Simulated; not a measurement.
Geometry optimisation, DFT PBE-D3(BJ), scalar-relativistic, plane waves, PAW.

The input (input.yaml):

```yaml
crystal:
  lattice:
    - [5.048742, 0.0, 0.0]
    - [2.524371, 4.372339, 0.0]
    - [0.0, 0.0, 15.676426]
  atoms:
    - { symbol: H, position: [0.1666667, 0.1666667, 0.0637901] }
    - { symbol: H, position: [0.6666667, 0.1666667, 0.0637901] }
    - { symbol: H, position: [0.1666667, 0.6666667, 0.0637901] }
    - { symbol: H, position: [0.6666667, 0.6666667, 0.0637901] }
    - { symbol: C, position: [0.1666667, 0.1666667, 0.1339591] }
    - { symbol: C, position: [0.6666667, 0.1666667, 0.1339591] }
    - { symbol: C, position: [0.1666667, 0.6666667, 0.1339591] }
    - { symbol: C, position: [0.6666667, 0.6666667, 0.1339591] }
    - { symbol: C, position: [-0.1666667, 0.3333333, 0.1668292] }
    - { symbol: C, position: [0.3333333, 0.3333333, 0.1668292] }
    - { symbol: C, position: [-0.1666667, 0.8333333, 0.1668292] }
    - { symbol: C, position: [0.3333333, 0.8333333, 0.1668292] }
    - { symbol: C, position: [-0.1666667, 0.3333333, 0.2654394] }
    - { symbol: C, position: [0.3333333, 0.3333333, 0.2654394] }
    - { symbol: C, position: [-0.1666667, 0.8333333, 0.2654394] }
    - { symbol: C, position: [0.3333333, 0.8333333, 0.2654394] }
    - { symbol: C, position: [0.0, 0.0, 0.2983094] }
    - { symbol: C, position: [0.5, 0.0, 0.2983094] }
    - { symbol: C, position: [0.0, 0.5, 0.2983094] }
    - { symbol: C, position: [0.5, 0.5, 0.2983094] }
    - { symbol: S, position: [0.1652886, 0.6445017, 0.378047] }
    - { symbol: H, position: [-0.0478155, 0.5649618, 0.390805] }
    - { symbol: H, position: [0.3954997, 0.3592716, 0.390805] }
basis:
  ecutwfc: 420.0
kpoints:
  mp_grid: { grid: [3, 3, 1] }
hamiltonian:
  xc: pbe
  dispersion: d3bj
  pseudopotentials: { kind: paw, paw: { folder: soft_1 } }
scf:
  occupations: { method: gaussian, width: 0.05 }
  lower_state_search: "off"
relax:
  f_tol: 0.03
  max_steps: 60
  adjacent_minimum: "off"
  constraints: [{ sites: [0, 1, 2, 3, 4, 5, 6, 7, 8, 9, 10, 11] }]
```

Launched with:

```bash
$ dft run input.yaml --threads 1 --pin off --max-ram 3072MiB --backend cpu --events-out ev --progress --plain --runs-dir out
```

Where does it end, and by what steps?

The run converged. Limits of this set-up: coarse k mesh, thin slab, slab without dipole correction. After 21 steps the energy has fallen by 8.217 eV; H23 moved furthest, 1.62 Å. Parted: C17–S21 (2.00 → 3.22 Å), C20–S21 (1.93 → 3.15 Å), S21–H23 (1.34 → 2.61 Å). Joined: C18–H23 (2.17 → 1.10 Å).

```
step  energy less start (eV)  largest force component (eV/Å)  accepted
   0                  0.0000                           6.698       yes
   1                 -2.2257                           4.052       yes
   2                 -3.6125                           1.549       yes
   3                 -4.2391                           1.537       yes
   4                 -4.6590                           1.470       yes
   5                 -4.9614                           0.947       yes
   6                 -5.1300                           0.770       yes
   7                 -5.3032                           0.576       yes
   8                 -5.5134                           0.917       yes
   9                 -5.8776                           1.501       yes
  10                 -6.4598                           2.117       yes
  11                 -7.1845                           2.001       yes
  12                 -7.6846                           2.107       yes
  13                 -8.0109                           0.735       yes
  14                 -8.1467                           0.936       yes
  15                 -8.1615                           0.644       yes
  16                 -8.2029                           0.176       yes
  17                 -8.2115                           0.176       yes
  18                 -8.2156                           0.109       yes
  19                 -8.2164                           0.033       yes
  20                 -8.2161                           0.068        no
  21                 -8.2165                           0.019       yes
```

```xyz
23
Lattice="5.0487 0.0000 0.0000 2.5244 4.3723 0.0000 0.0000 0.0000 15.6764" Properties=species:S:1:pos:R:3
H 1.262 0.729 1.000
H 3.787 0.729 1.000
H 2.524 2.915 1.000
H 5.049 2.915 1.000
C 1.262 0.729 2.100
C 3.787 0.729 2.100
C 2.524 2.915 2.100
C 5.049 2.915 2.100
C 0.000 1.457 2.615
C 2.524 1.457 2.615
C 1.262 3.644 2.615
C 3.787 3.644 2.615
C 0.012 1.460 4.207
C 2.552 1.462 4.185
C 1.285 3.652 4.180
C 3.799 3.639 4.265
C 0.023 0.007 4.524
C 2.556 0.010 4.680
C 1.290 2.192 4.690
C 3.808 2.185 4.585
S 1.326 2.180 6.529
H -0.051 2.197 6.578
H 2.589 0.026 5.776
```

Time of the run: 2.3 min on 1 thread of Arm Neoverse V2 (shared host), peak memory 0.49 GiB.
